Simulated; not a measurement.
Ideal-gas functions of CH₆SeSi (`C[Se][SiH3]`) at 400 K and 1 bar, from a frequency run at PBE0-D4/def2-TZVP.

Molar mass 125.1 g/mol, point group Cs (symmetry number 1), electronic degeneracy 1, moments of inertia 54.896, 143.581, 189.399 u Å². Harmonic wavenumbers (cm⁻¹, unscaled): 103, 127, 143, 405, 588, 589, 611, 898, 914, 923, 932, 959, 1308, 1463, 1469, 2213, 2217, 2245, 3076, 3177, 3179.

Use S(trans) = R[1.5 ln M + 2.5 ln T − 1.1517]; rotational temperatures θ = 24.2544 K / I; S(rot) = R[ln(√π/σ · √(T³/θAθBθC)) + 1.5]; for each mode x = 1.438777 ν̃/T, S = R[x/(eˣ − 1) − ln(1 − e⁻ˣ)] and H = RT x/(eˣ − 1); 1 cm⁻¹ = 0.0119627 kJ/mol; R = 8.31446 J/(mol·K).

Question: By hand: the entropy, in J/(mol·K).

Answer: Translation 175.2. Rotation: θ = 0.4418, 0.1689, 0.1281 K, giving 111.3. Vibration, mode by mode: 16.62, 14.90, 13.93, 5.88, 3.48, 3.47, 3.26, 1.44, 1.38, 1.34, 1.31, 1.21, 0.43, 0.27, 0.27, 0.03, 0.03, 0.02, 0.00, 0.00, 0.00, in all 69.3. Electronic 0.0. Sum 355.8 J/(mol·K).

Question: By hand: H − E and G − E in kJ/mol, counted from the electronic energy.

Answer: Zero-point energy ½ × 27539 × 0.0119627 = 164.7; thermal vibration 14.6; translation, rotation and pV give 4 RT = 13.3. H − E = 192.6 kJ/mol, and G − E = 192.6 − 400 × 355.8/1000 = 50.3 kJ/mol.

Vibration gives 19 % of the entropy, 45.5 J/(mol·K) of it from the modes under 150 cm⁻¹: soft modes count most, and the harmonic formula is weakest for them.

Wall-clock times of runs on this molecule (9 atoms): PBE0-D4/def2-TZVP relaxation, 36 s; PBE0-D4/def2-TZVP vibrational analysis, 4 min. They ran on 2 threads (processor not recorded). The program was a development build.
